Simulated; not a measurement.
Reactions of B2ClH4NO (`BOB(N)Cl`).

Calculated with an electronic-structure code (gas phase, PBE0-D4/def2-TZVP geometries, no zero-point term in ΔE). CCSD(T)/CBS is the MP2 limit (def2-TZVPP, def2-QZVPP) plus CCSD(T) − MP2 in def2-TZVPP, frozen cores. This one scheme is used for every species. For As, Br, Ge outer-core shells are correlated without core-valence functions, which leaves a few kJ/mol of doubt a bond. Scalar relativity is left out up to krypton. One conformer a species, not always the lowest.

```json
{"reaction": "`BOB(N)Cl` + `C[CH2][AlH2]` → `CB(N)Cl` + `BO[CH2][AlH2]`", "HF/CBS(def2) (eV)": "1.55", "CCSD(T)/CBS(def2) (eV)": "1.42"}
{"reaction": "`BOB(N)Cl` + `OC[AsH2]` → `B[AsH]CO` + `NB(O)Cl`", "HF/CBS(def2) (eV)": "1.14", "CCSD(T)/CBS(def2) (eV)": "0.96"}
{"reaction": "`BOB(N)Cl` + CH₃OH → `NB(Cl)CO` + `BO`", "HF/CBS(def2) (eV)": "1.15", "CCSD(T)/CBS(def2) (eV)": "0.90"}
{"reaction": "`BOB(N)Cl` + `CCCCF` → `NB(Cl)CF` + `BOCCC`", "HF/CBS(def2) (eV)": "1.73", "CCSD(T)/CBS(def2) (eV)": "1.61"}
{"reaction": "`BOB(N)Cl` + `OC(O)F` → `NB(F)Cl` + `BOC(O)O`", "HF/CBS(def2) (eV)": "-0.23", "CCSD(T)/CBS(def2) (eV)": "-0.30"}
{"reaction": "`BOB(N)Cl` + `[SiH3][O][Al]([Cl])[Cl]` → `NB(Cl)O[SiH3]` + `B[O][Al]([Cl])[Cl]`", "HF/CBS(def2) (eV)": "0.10", "CCSD(T)/CBS(def2) (eV)": "0.10"}
{"reaction": "`BOB(N)Cl` + `[NH2][GeH3]` → `B[NH][GeH3]` + `NB(O)Cl`", "HF/CBS(def2) (eV)": "-0.17", "CCSD(T)/CBS(def2) (eV)": "-0.29"}
{"reaction": "`BOB(N)Cl` + `N=CBr` → `NB(Cl)Br` + `BOC=N`", "HF/CBS(def2) (eV)": "0.20", "CCSD(T)/CBS(def2) (eV)": "0.17"}
{"reaction": "`BOB(N)Cl` + `OB[SiH3]` → `BBO` + `NB(Cl)O[SiH3]`", "HF/CBS(def2) (eV)": "0.24", "CCSD(T)/CBS(def2) (eV)": "0.42"}
{"reaction": "`BOB(N)Cl` + `FC([SiH3])([SiH3])[SiH3]` → `BC(F)([SiH3])[SiH3]` + `NB(Cl)O[SiH3]`", "HF/CBS(def2) (eV)": "-0.13", "CCSD(T)/CBS(def2) (eV)": "-0.02"}
```

Largest T1 diagnostic: 0.015, for `BOC=N`.

Wall-clock times of runs on species here (5 to 14 atoms): PBE0-D4/def2-TZVPP single point (28 runs), 0.65 to 5 s each on 2 to 4 threads, plus one NVIDIA H100 GPU for one of the runs; PBE0-D4/def2-TZVP vibrational analysis (23 runs), 13 s to 3.5 min each on 2 to 4 threads, plus one NVIDIA H100 GPU for one of the runs. They ran on various AMD EPYC, Arm Neoverse and Intel Xeon processors (where recorded). Some hosts and some GPUs were shared, and the program was a development build.
